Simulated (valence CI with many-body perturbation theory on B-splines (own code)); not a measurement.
Ra³⁹⁺: magnetic and hyperfine properties of the levels

Calculated by relativistic CI+MBPT: three valence electrons over a frozen Dirac-Fock core [Kr] 4d10, a basis of 8 s, 8 p, 9 d, 9 f, 6 g, 3 h, 2 i functions for each j, with the one-electron correlation potential Σ1, the two-electron term Σ2, the three-electron term Σ3, Breit, model QED; selected CI, second order for the rest, scaled by the run's own slope (own B-spline code, finite nucleus).

No measured spectrum was set against this ion. As an estimate, large intervals hold to a few tenths of a per cent, small ones and those within an open d or f shell to about a per cent. Core correlation moves these levels by up to 7300 cm⁻¹, and in measured spectra 5 to 20 % of such shifts remained as error; rates that hang on mixing are uncertain with them. Only levels of the ground parity were solved; by the run's estimate the other parity begins above the list, which can be wrong where configurations are misplaced.

A/g_I is the dipole constant over the nuclear g factor μ/I (μ in nuclear magnetons, uniformly magnetised nucleus), B/Q the quadrupole constant per barn. Both hold the static response of the core; the bare values leave it out. Large factors of s and p1/2 electrons are usually good to 5 to 10 %; those of open d and f shells near neutrality can be off by tens of per cent, and small factors of p3/2, d and f electrons come from cancelling terms and can be off by a factor of two or in sign, in half-filled shells by more. B is blank for J = 1/2, where it vanishes, and for nearly pure S terms. Energies count from the lowest level.

Levels are named by their leading jj configuration (3d3/2^4 stands for four electrons in 3d with j = 3/2), which in mixed levels can hold well under half, so a name can repeat and another be missing. Letters in brackets count levels of one name in rising energy.

| Level | E (cm⁻¹) | g | A/g_I (MHz) | A/g_I bare | B/Q (MHz/b) | B/Q bare |
| --- | --- | --- | --- | --- | --- | --- |
| (4f5/2^3) J=9/2 | 0 | 0.794 | 10300 | 10000 | 1850 | 1710 |
| (4f5/2^3) J=3/2 | 52264 | 0.758 | 10600 | 10200 | -955 | -877 |
| (4f5/2^2 4f7/2) J=11/2 [a] | 75986 | 0.973 | 7640 | 7730 | 3630 | 3280 |
| (4f5/2^3) J=5/2 | 83512 | 0.782 | 10200 | 9890 | 1780 | 1650 |
| (4f5/2^2 4f7/2) J=9/2 [a] | 105880 | 1.000 | 7610 | 7810 | -3670 | -3370 |
| (4f5/2^2 4f7/2) J=13/2 | 117390 | 1.035 | 7090 | 7350 | 8960 | 8130 |
| (4f5/2^2 4f7/2) J=5/2 [a] | 123710 | 0.964 | 7440 | 7490 | -7160 | -6570 |
| (4f5/2^2 4f7/2) J=3/2 [a] | 125370 | 1.346 | 2710 | 3660 | -3320 | -3100 |
| (4f5/2^2 4f7/2) J=7/2 [a] | 126670 | 1.005 | 7430 | 7620 | -7860 | -7210 |
| (4f5/2^2 4f7/2) J=15/2 | 143670 | 1.063 | 6920 | 7270 | 15500 | 14100 |
| (4f5/2^2 4f7/2) J=7/2 [b] | 147500 | 1.058 | 6150 | 6400 | 4140 | 3730 |
| (4f5/2^2 4f7/2) J=1/2 | 166550 | 0.277 | 21300 | 20200 |  |  |
| (4f5/2^2 4f7/2) J=11/2 [b] | 167250 | 1.062 | 6530 | 6830 | 5540 | 4930 |
| (4f5/2^2 4f7/2) J=3/2 [b] | 167630 | 1.071 | 6870 | 7240 | 2350 | 2200 |
| (4f5/2^2 4f7/2) J=5/2 [b] | 168860 | 1.127 | 6010 | 6500 | 6670 | 6140 |
| (4f5/2^2 4f7/2) J=9/2 [b] | 176690 | 1.125 | 5600 | 6040 | 5280 | 4740 |
| (4f5/2 4f7/2^2) J=13/2 [a] | 180660 | 1.011 | 6650 | 6780 | 10100 | 9180 |
| (4f5/2 4f7/2^2) J=9/2 [a] | 204270 | 1.072 | 6430 | 6760 | -4580 | -4150 |
| (4f5/2 4f7/2^2) J=15/2 | 208600 | 1.065 | 6190 | 6470 | 15100 | 13700 |
| (4f5/2 4f7/2^2) J=7/2 [a] | 209420 | 1.057 | 5930 | 6160 | -7070 | -6460 |
| (4f5/2 4f7/2^2) J=11/2 [a] | 213310 | 1.067 | 5860 | 6110 | 2880 | 2560 |
| (4f5/2 4f7/2^2) J=3/2 [a] | 220230 | 1.241 | 2550 | 3100 | -1190 | -1050 |
| (4f5/2 4f7/2^2) J=5/2 [a] | 234380 | 1.178 | 4460 | 4970 | -7890 | -7220 |
| (4f5/2 4f7/2^2) J=9/2 [b] | 241290 | 1.049 | 5860 | 6050 | 6220 | 5670 |
| (4f5/2 4f7/2^2) J=7/2 [b] | 244440 | 1.337 | 2940 | 3870 | 13000 | 11800 |
| (4f5/2 4f7/2^2) J=11/2 [b] | 246490 | 1.112 | 5840 | 6260 | 1910 | 1710 |
| (4f5/2 4f7/2^2) J=1/2 | 248610 | 0.375 | 17500 | 16500 |  |  |
| (4f5/2 4f7/2^2) J=13/2 [b] | 255720 | 1.056 | 6500 | 6780 | 9520 | 8720 |
| (4f5/2 4f7/2^2) J=17/2 | 262100 | 1.054 | 6390 | 6650 | 25800 | 23500 |
| (4f5/2 4f7/2^2) J=3/2 [b] | 262770 | 1.009 | 7200 | 7370 | 6680 | 6060 |
| (4f5/2 4f7/2^2) J=5/2 [b] | 274880 | 0.999 | 7930 | 8150 | -385 | -307 |
| (4f7/2^3) J=15/2 | 291100 | 1.064 | 5520 | 5730 | 14300 | 13000 |
| (4f7/2^3) J=9/2 | 294090 | 1.123 | 5270 | 5660 | -2530 | -2300 |
| (4f5/2 4f7/2^2) J=7/2 [c] | 310340 | 1.032 | 4980 | 5020 | 19700 | 18000 |
| (4f5/2 4f7/2^2) J=7/2 [d] | 318770 | 1.084 | 6640 | 7040 | 4100 | 3740 |
| (4f5/2 4f7/2^2) J=9/2 [c] | 324920 | 1.072 | 6160 | 6470 | 3070 | 2870 |
| (4f7/2^3) J=3/2 | 329050 | 1.079 | 5310 | 5550 | -8130 | -7380 |
| (4f7/2^3) J=11/2 | 330020 | 1.102 | 5240 | 5560 | 2880 | 2640 |
| (4f7/2^3) J=5/2 | 348570 | 1.119 | 6010 | 6470 | 12100 | 11000 |
| (4f5/2 4f7/2^2) J=5/2 [c] | 430070 | 0.879 | 8550 | 8400 | 17800 | 16200 |

Time and hardware: the calculation behind this took 2.2 min of wall time on one thread of Intel Xeon at 2.3 GHz. The host was shared, so the time is rough.
